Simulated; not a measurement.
A nudged elastic band was laid between two geometries of AlCl2FH2 (6 atoms, charge 0, multiplicity 1).

Method: RKS PBE-D4/cc-pVDZ.

```json
{
 "movable images": "7",
 "climbing image": "yes",
 "spring": "5.0 eV/Å²",
 "optimiser": "quadratic models (default)",
 "start path": "through a guess of the saddle point",
 "force threshold": "0.05 eV/Å",
 "iteration limit": "60",
 "end points": "relaxed"
}
```

Initial state:

```xyz
6
Properties=species:S:1:pos:R:3
Al 0.010 0.071 0.075
H 0.008 0.600 1.583
Cl 1.835 0.102 -1.044
Cl -1.828 0.034 -1.024
F 0.050 -1.901 0.768
H 0.053 -1.806 1.713
```

Final state:

```xyz
6
Properties=species:S:1:pos:R:3
Al 0.022 -0.694 -0.302
H 0.016 0.196 1.795
Cl 1.835 0.272 -0.803
Cl -1.831 0.205 -0.783
F 0.054 -2.311 0.216
H 0.032 -0.567 1.949
```

Question: Which bonds break or form, and what moves?

Answer: Bonds broken: Al1–H2, F5–H6. Bonds formed: H2–H6. AlCl2FH2 becomes AlCl2F + H2.

Question: What energy profile does the band end with?

Answer: It converged. The highest image is number 3 of 0 to 8, 0.058 eV above the first end and 1.029 eV above the last; the last end lies 0.971 eV below the first. A vibrational analysis at the climbing image gives one clearly imaginary mode, 392i cm⁻¹: a first-order saddle point. The orbitals stay closed-shell, which can raise the energy where a bond breaks towards radicals; this wasn't checked here.

```
image  path coordinate (Å)  energy (eV)  Al1–H2 (Å)  F5–H6 (Å)  H2–H6 (Å)
    0                 0.00        0.000        1.60       0.95       2.41
    1                 0.30        0.009        1.61       0.96       2.01
    2                 0.59        0.028        1.63       0.98       1.62
    3                 0.89        0.058        1.69       1.07       1.26
    4                 1.16       -0.103        1.78       1.30       1.00
    5                 1.43       -0.533        1.93       1.58       0.84
    6                 1.69       -0.826        2.10       1.86       0.79
    7                 1.96       -0.945        2.24       2.16       0.78
    8                 2.23       -0.971        2.28       2.46       0.78
```

Question: What is the geometry of the highest image?

Answer: 
```xyz
6
Properties=species:S:1:pos:R:3
Al 0.013 -0.171 -0.016
H 0.019 0.091 1.649
Cl 1.853 0.178 -1.013
Cl -1.848 0.113 -0.993
F 0.050 -1.943 0.852
H 0.040 -1.167 1.592
```

Question: What are the harmonic wavenumbers there?

Answer: 392i, 126, 134, 222, 425, 458, 589, 698, 1027, 1133, 1616, 2163 cm⁻¹.

The band took 8 iterations and roughly 80 core-seconds.

Run time: 79 s on 1 thread of Intel(R) Xeon(R) 6975P-C (Granite Rapids), on a shared host, peak memory 0.13 GiB.
